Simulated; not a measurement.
Reactions of CH₂ClFO₂, SMILES `OC(O)(F)Cl`.

Program: an electronic-structure code. Geometries: PBE0-D4/def2-TZVP. ΔE: electronic, gas phase. CCSD(T)/CBS adds triple-zeta CCSD(T) − MP2 to the extrapolated MP2 energy (def2 sets, frozen cores). This one scheme is used for every species. DFT in def2-TZVPP. For Br outer-core shells are correlated without core-valence functions, which leaves a few kJ/mol of doubt a bond. Scalar relativity is left out up to krypton. Each species was taken in one conformer, which may not be the lowest.

| reaction | MP2/CBS(def2) (kcal/mol) | PBE0-D4 (kcal/mol) | r2SCAN-D4 (kcal/mol) | ωB97X-V (kcal/mol) |
| --- | --- | --- | --- | --- |
| `OC(O)(F)Cl` + `N[SiH3]` → `OC(O)(F)N[SiH3]` + HCl | -11.0 | -10.6 | -10.1 | -11.6 |
| `OC(O)(F)Cl` + HBr → `OC(F)(Cl)Br` + H₂O | 5.8 | 9.8 | 10.0 | 10.9 |
| `OC(O)(F)Cl` + H–F → `OC(F)(F)Cl` + H₂O | 2.5 | 1.2 | 0.4 | 0.4 |
| `OC(O)(F)Cl` + `O[SiH3]` → `OC(O)(F)O[SiH3]` + HCl | -8.5 | -9.4 | -9.3 | -10.7 |

(1) Give the CCSD(T)/CBS values in the same order. (Best estimate.)

Largest T1 diagnostic: 0.012, for `OC(O)(F)O[SiH3]`.

Answers

(1) The calculation gave: -11.6, 8.0, 1.7, -9.9 kcal/mol.

Wall times of runs on species here (2 to 12 atoms): PBE0-D4/def2-TZVPP single point (11 runs), 0.15 to 3.8 s each; PBE0-D4/def2-TZVP vibrational analysis (9 runs), 0.8 s to 1.9 min each. They ran on 2 to 4 threads of various AMD EPYC, Arm Neoverse and Intel Xeon processors (where recorded). Some hosts were shared, so the times are rough. The program was a development build.
